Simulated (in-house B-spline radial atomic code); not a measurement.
Configurations of Mt V (Mt4+), with energies counted from [Rn] 5f14 (6d3/2)4 (6d5/2)1. All numbers are computed (Dirac-Hartree-Fock, average of each configuration as written; Fermi nucleus of rms radius 6.01962 fm) with an all-electron radial atomic-structure program (B-spline basis), not measured. Energies include first-order Breit, QED and recoil terms.

Occupations are held fixed; configurations that lie above the ionisation limit could autoionise.

```
                                                  configuration  E - E(ref) (eV)  highest orbital  its <r> (bohr)
                           [Rn] 5f14 (6d3/2)3 (6d5/2)1 (7f5/2)1           38.105            7f5/2           5.993
                           [Rn] 5f14 (5g9/2)1 (6d3/2)1 (6d5/2)3           44.125            5g9/2           5.363
              [Rn] (5f5/2)6 (5f7/2)7 (6d3/2)3 (6d5/2)2 (7p1/2)1           62.631            7p1/2            2.52
              [Rn] (5f5/2)6 (5f7/2)7 (6d3/2)4 (6d5/2)1 (8p3/2)1           80.191            8p3/2             5.3
             [Rn] (5f5/2)6 (5f7/2)7 (6d3/2)4 (6d5/2)1 (10p3/2)1            90.52           10p3/2           11.66
             [Rn] (5f5/2)5 (5f7/2)8 (6d3/2)2 (6d5/2)3 (10g9/2)1           107.15           10g9/2            27.5
[Xe] (4f5/2)6 (4f7/2)7 5d10 5f14 6s2 6p6 (6d3/2)4 (6d5/2)1 10s1           915.69           10s1/2           10.04
```

Order these further configurations by energy, lowest first.
A. [Xe] 4f14 5d10 5f14 6s2 (6p1/2)2 (6p3/2)3 (6d3/2)2 (6d5/2)3 (10g7/2)1
B. [Rn] 5f14 (6d3/2)3 (6d5/2)2
C. [Xe] 4f14 5d10 5f14 6s2 (6p1/2)1 (6p3/2)4 (6d3/2)2 (6d5/2)3 7s1
D. [Xe] (4f5/2)6 (4f7/2)7 5d10 5f14 6s2 6p6 (6d3/2)3 (6d5/2)3
E. [Rn] 5f14 (6d5/2)5

B (2.8248 eV), E (9.708 eV), C (87.712 eV), A (97.603 eV), D (877.73 eV).

How far above the reference does [Xe] 4f14 5d10 5f14 6s2 (6p1/2)2 (6p3/2)3 (6d3/2)4 (6d5/2)1 (9d3/2)1 lie?

83.809 eV; its least bound orbital is 9d3/2 with <r> = 9.729 bohr.

How far above the reference does [Rn] 5f14 (6d3/2)2 (6d5/2)2 (7g9/2)1 lie?

48.201 eV; its least bound orbital is 7g9/2 with <r> = 12.43 bohr.

Cost: 15 timed runs behind this needed 2.4 to 5.5 s of wall time each (median 2.9 s), on one thread (processor not recorded).
